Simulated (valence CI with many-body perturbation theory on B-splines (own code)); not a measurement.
# Energy levels of Md19+

Calculated by valence CI with perturbative core correlation (CI+MBPT): four valence electrons over a frozen Dirac-Fock core [Xe] 4f14 5d10, radial functions for each j: 8 s, 8 p, 9 d, 9 f, 6 g, 3 h, 2 i, with the one-electron correlation potential Σ1, the two-electron term Σ2, the three-electron term Σ3, Breit, model QED; selected CI, second order for the rest (own B-spline code, finite nucleus).

No measured levels were compared; by estimate terms of the open shell hold to a few per cent of their energy, and close levels can change places; configurations with another count of f electrons can be misplaced by thousands of cm⁻¹. Core correlation moves these levels by up to 26000 cm⁻¹, and in measured spectra 5 to 20 % of such shifts remained as error; rates that hang on mixing are uncertain with them.

Levels 46 to 72 of 72, with energies above the lowest level, (5f5/2^2 6s^2) J=4. "Leading %" is the weight of the configuration and term that name the level; weights of strongly mixed levels are sums over their largest components and can fall short. In the jj column 3d3/2^4 stands for four electrons in 3d with j = 3/2.

```
No.  Configuration  Term  J  E (cm⁻¹)  Leading %      g               Leading jj
 46          5f³6s   ¹K°  7    223660         43  1.040  5f5/2^2 5f7/2 6s (61 %)
 47          5f³6s   ³I°  5    225320         48  0.983  5f5/2^2 5f7/2 6s (74 %)
 48          5f³6s   ³G°  3    225630         53  0.997  5f5/2^2 5f7/2 6s (88 %)
 49          5f³6s   ³I°  6    226380         51  1.004  5f5/2 5f7/2^2 6s (76 %)
 50          5f³6s   ³D°  1    227290         50  0.857  5f5/2^2 5f7/2 6s (74 %)
 51          5f³6s   ³D°  2    227310         31  1.126  5f5/2 5f7/2^2 6s (44 %)
 52          5f³6s   ⁵G°  5    227700         38  1.143  5f5/2 5f7/2^2 6s (84 %)
 53          5f³6s   ³G°  4    229780         45  1.084  5f5/2 5f7/2^2 6s (68 %)
 54          5f³6s   ³L°  8    230540         41  1.100  5f5/2^2 5f7/2 6s (46 %)
 55          5f³6s   ¹G°  4    230660         28  1.002  5f5/2^2 5f7/2 6s (49 %)
 56          5f³6s   ³H°  6    234790         56  1.105  5f5/2 5f7/2^2 6s (76 %)
 57          5f³6s   ³D°  3    234830         45  1.141  5f5/2 5f7/2^2 6s (85 %)
 58          5f³6s   ³D°  2    236320         25  1.163  5f5/2 5f7/2^2 6s (47 %)
 59        5f²6s6p   ⁵I°  4    236560         45  0.833  5f5/2^2 6s 6p1/2 (76 %)
 60          5f³6s   ⁵D°  4    238040         40  1.200  5f5/2 5f7/2^2 6s (62 %)
 61          5f³6s   ¹H°  5    239610         40  1.018  5f5/2 5f7/2^2 6s (82 %)
 62          5f³6s   ³S°  1    239700         38  1.279  5f5/2 5f7/2^2 6s (89 %)
 63          5f³6s   ³P°  0    239900         63         5f5/2 5f7/2^2 6s (95 %)
 64          5f³6s   ³I°  7    239940         51  1.022  5f5/2 5f7/2^2 6s (86 %)
 65          5f³6s   ⁵D°  4    240450         34  1.151  5f5/2 5f7/2^2 6s (62 %)
 66          5f³6s   ⁵G°  6    240940         41  1.181  5f5/2 5f7/2^2 6s (80 %)
 67          5f³6s   ³F°  3    243330         55  1.143  5f5/2 5f7/2^2 6s (94 %)
 68          5f³6s   ³H°  5    244600         32  1.106  5f5/2 5f7/2^2 6s (49 %)
 69          5f³6s   ³D°  2    245430         26  1.050  5f5/2 5f7/2^2 6s (67 %)
 70          5f³6s   ³D°  1    247710         38  1.044  5f5/2 5f7/2^2 6s (90 %)
 71          5f³6s   ³I°  7    247860         84  1.124  5f5/2 5f7/2^2 6s (96 %)
 72          5f³6s   ³D°  2    248710         20  0.977  5f5/2 5f7/2^2 6s (66 %)
```

Where two levels of one J and parity lie close, their mixing, g and order are uncertain.

Time and hardware: the calculation behind this took 7.3 min of wall time on one thread of Arm Neoverse V1. The host was shared, so the time is rough.
